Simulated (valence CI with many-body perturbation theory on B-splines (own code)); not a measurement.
# Energy levels of Cf⁸⁴⁺

Calculated by valence CI with perturbative core correlation (CI+MBPT): four valence electrons over a frozen Dirac-Fock core [Ne], a basis of 11 s, 11 p, 9 d, 7 f, 5 g, 2 h, 1 i functions for each j, with the one-electron correlation potential Σ1, the two-electron term Σ2, the three-electron term Σ3, Breit, model QED; selected CI, second order for the rest (own B-spline code, finite nucleus).

No measured spectrum was set against this ion. As an estimate, large intervals hold to a few tenths of a per cent, small ones and those within an open d or f shell to about a per cent.

Levels 46 to 77 of 77, with energies above the lowest level, (3s^2 3p1/2^2) J=0. "Leading %" is the weight of the configuration and term that name the level; weights of strongly mixed levels are sums over their largest components and can fall short. In the jj column 3d3/2^4 stands for four electrons in 3d with j = 3/2.

```
No.  Configuration  Term  J  E (eV)  Leading %      g                    Leading jj
 46        3s2 3d2    3F  2  3595.8         36  0.877           3s^2 3d3/2^2 (51 %)
 47        3s2 3d2    3P  0  3631.6         37                  3s^2 3d3/2^2 (58 %)
 48      3s 3p2 3d    5D  4  3717.8         46  1.365   3s 3p1/2 3p3/2 3d5/2 (99 %)
 49      3s 3p 3d2   5G°  2  3738.6         29  0.744       3s 3p1/2 3d3/2^2 (66 %)
 50      3s 3p2 3d    3P  2  3747.8         34  1.341   3s 3p1/2 3p3/2 3d5/2 (97 %)
 51      3s 3p2 3d    3G  5  3750.2         64  1.245  3s 3p1/2 3p3/2 3d5/2 (100 %)
 52      3s 3p2 3d    3F  3  3760.7         38  1.306   3s 3p1/2 3p3/2 3d5/2 (98 %)
 53         3p3 3d   3P°  0  3766.1         45           3p1/2^2 3p3/2 3d3/2 (69 %)
 54      3s 3p 3d2   5G°  3  3771.3         12  0.989       3s 3p1/2 3d3/2^2 (59 %)
 55      3s 3p 3d2   5G°  2  3772.2         24  0.802       3s 3p1/2 3d3/2^2 (49 %)
 56      3s 3p2 3d    3D  3  3775.8         59  1.260   3s 3p1/2 3p3/2 3d5/2 (96 %)
 57         3p3 3d   3D°  1  3777.5         29  1.017    3p1/2^2 3p3/2 3d3/2 (83 %)
 58      3s 3p2 3d    3P  1  3779.4         33  1.158   3s 3p1/2 3p3/2 3d5/2 (99 %)
 59      3s 3p2 3d    3F  4  3782.1         42  1.159   3s 3p1/2 3p3/2 3d5/2 (96 %)
 60      3s 3p2 3d    1D  2  3787.4         34  1.099   3s 3p1/2 3p3/2 3d5/2 (96 %)
 61         3p3 3d   3F°  3  3795.1         16  1.019    3p1/2^2 3p3/2 3d3/2 (58 %)
 62      3s 3p2 3d    3D  3  3795.5         31  1.163   3s 3p1/2 3p3/2 3d5/2 (84 %)
 63      3s 3p2 3d    3F  4  3798.9         48  1.144   3s 3p1/2 3p3/2 3d5/2 (84 %)
 64      3s 3p2 3d    3P  1  3802.7         19  1.049   3s 3p1/2 3p3/2 3d5/2 (84 %)
 65      3s 3p2 3d    3D  2  3820.0         14  1.165   3s 3p1/2 3p3/2 3d5/2 (71 %)
 66      3s 3p2 3d    3D  1  3821.4         26  1.198   3s 3p1/2 3p3/2 3d5/2 (91 %)
 67      3s 3p2 3d    1F  3  3821.5         31  1.112   3s 3p1/2 3p3/2 3d5/2 (82 %)
 68      3s 3p2 3d    3P  0  3824.9         52          3s 3p1/2 3p3/2 3d5/2 (95 %)
 69      3s 3p 3d2   3D°  1  3834.9         35  0.720       3s 3p1/2 3d3/2^2 (97 %)
 70      3s 3p 3d2   3P°  0  3836.2         36              3s 3p1/2 3d3/2^2 (69 %)
 71      3s 3p2 3d    3D  2  3837.3         33  1.157   3s 3p1/2 3p3/2 3d5/2 (99 %)
 72      3s 3p 3d2   3P°  1  3846.2         24  1.142       3s 3p1/2 3d3/2^2 (86 %)
 73      3s 3p 3d2   3D°  2  3850.9         15  1.109       3s 3p1/2 3d3/2^2 (83 %)
 74        3s2 3d2    3F  3  3871.6         62  1.061       3s^2 3d3/2 3d5/2 (62 %)
 75        3s2 3d2    1G  4  3882.1         62  1.047       3s^2 3d3/2 3d5/2 (80 %)
 76        3s2 3d2    3P  2  3884.5         34  1.151       3s^2 3d3/2 3d5/2 (68 %)
 77        3s2 3d2    3P  1  3890.7         75  1.458       3s^2 3d3/2 3d5/2 (75 %)
```

Cost: the run behind this needed 3.1 min of wall time on one thread of Intel Xeon 6975P-C (Granite Rapids). The host was shared with other jobs.
